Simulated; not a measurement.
All-electron atom: La III in [Xe] 5d1. All-electron calculation, scalar-relativistic Kohn-Sham, SCAN, spin-polarised, spherical densities, finite nucleus; open shells are filled with parallel spins first (spin-orbit coupling, left out, can overturn this in heavy ions); meta-GGA in the generalised Kohn-Sham scheme; Fermi nuclear charge, rms radius 4.855 fm. Program: a radial shooting solver on a logarithmic mesh with Libxc functionals.

Normalised radial functions P(r) = r R(r), r in bohr:

r,5s up,5p down
0.0008772,0.0292,0.0005
0.001013,0.0330,0.0007
0.00117,0.0372,0.0009
0.001362,0.0422,0.0011
0.001573,0.0475,0.0014
0.001817,0.0534,0.0018
0.002098,0.0597,0.0024
0.002443,0.0671,0.0031
0.002821,0.0747,0.0039
0.003258,0.0828,0.0051
0.003762,0.0913,0.0065
0.00438,0.1007,0.0084
0.005058,0.1097,0.0108
0.005842,0.1185,0.0138
0.006747,0.1269,0.0176
0.007854,0.1347,0.0226
0.009071,0.1404,0.0286
0.01048,0.1438,0.0360
0.0121,0.1440,0.0451
0.01408,0.1397,0.0567
0.01627,0.1300,0.0699
0.01878,0.1140,0.0853
0.02169,0.0907,0.1028
0.02505,0.0595,0.1222
0.02917,0.0179,0.1440
0.03368,-0.0286,0.1647
0.0389,-0.0797,0.1836
0.04493,-0.1318,0.1982
0.0523,-0.1819,0.2055
0.0604,-0.2173,0.2008
0.06976,-0.2326,0.1810
0.08056,-0.2204,0.1430
0.09379,-0.1716,0.0814
0.1083,-0.0904,0.0044
0.1251,0.0189,-0.0851
0.1445,0.1406,-0.1754
0.1682,0.2577,-0.2550
0.1942,0.3291,-0.2968
0.2243,0.3348,-0.2885
0.2591,0.2591,-0.2200
0.3016,0.0946,-0.0851
0.3483,-0.1144,0.0848
0.4022,-0.3227,0.2597
0.4645,-0.4714,0.3977
0.5365,-0.5064,0.4563
0.6245,-0.3918,0.4025
0.7213,-0.1505,0.2386
0.833,0.1686,-0.0083
0.962,0.5039,-0.2989
1.12,0.7807,-0.5785
1.293,0.9250,-0.7721
1.494,0.9398,-0.8696
1.725,0.8445,-0.8585
2.008,0.6653,-0.7520
2.319,0.4719,-0.5960
2.679,0.2943,-0.4251
3.093,0.1637,-0.2716
3.601,0.0746,-0.1484
4.159,0.0300,-0.0731
4.803,0.0101,-0.0310
5.547,0.0028,-0.0111
6.458,0.0005,-0.0031
7.458,0.0001,-0.0007
8.613,0.0000,-0.0001

5s up: eigenvalue -52.739 eV, 4 radial nodes at r = 0.0309, 0.122, 0.323, 0.774 bohr, <r> = 1.57 bohr, 90 % of the charge inside 2.25 bohr. 5p down: eigenvalue -35.178 eV, 3 radial nodes at r = 0.109, 0.325, 0.829 bohr, <r> = 1.78 bohr, 90 % of the charge inside 2.58 bohr.

Empty levels of this run are not shown, since the potential may be unsettled where no density lies.

The run behind this took 0.34 s of wall time on one thread of Arm Neoverse N1. The host was shared with other jobs.
